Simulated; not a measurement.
Spin states of TaO, started linear. Each multiplicity (4, 6) was relaxed separately, from its own PBE0/def2-TZVP with def2 ECPs geometry; that of the quartet:

```xyz
2

Ta    -0.0124    -0.0308    -0.8487
O      0.0124     0.0308     0.8487
```

Charge 0. Energies are electronic, without zero-point terms. Runs at multiplicity 2 are not shown, although the known ground state of TaO is a doublet (²Δ), so this orders the two listed excited states alone. The multiplicity alone is fixed; the spatial state is the one that the search reached.

Which of these two spin states does frozen-core CCSD(T)/def2-TZVP with def2 ECPs (unrestricted) prefer here?

Quartet < sextet. The quartet is the lower of the two; the sextet follows 93.8 kcal/mol above it.

```
state    ΔE (kcal/mol)  <S²> of the reference  point group     bonding  Hessian
-------  -------------  ---------------------  -----------  ----------  -------
quartet            0.0                   3.83          C∞v  same bonds  minimum
sextet            93.8                   8.76          C∞v  same bonds  minimum
```

- quartet: Bonds (Å): Ta1–O2 1.720.
- sextet: Distances (Å): Ta1–O2 1.989.

Frozen orbitals beyond the core potentials: 1. Spin–orbit coupling is left out, which matters for heavy atoms.
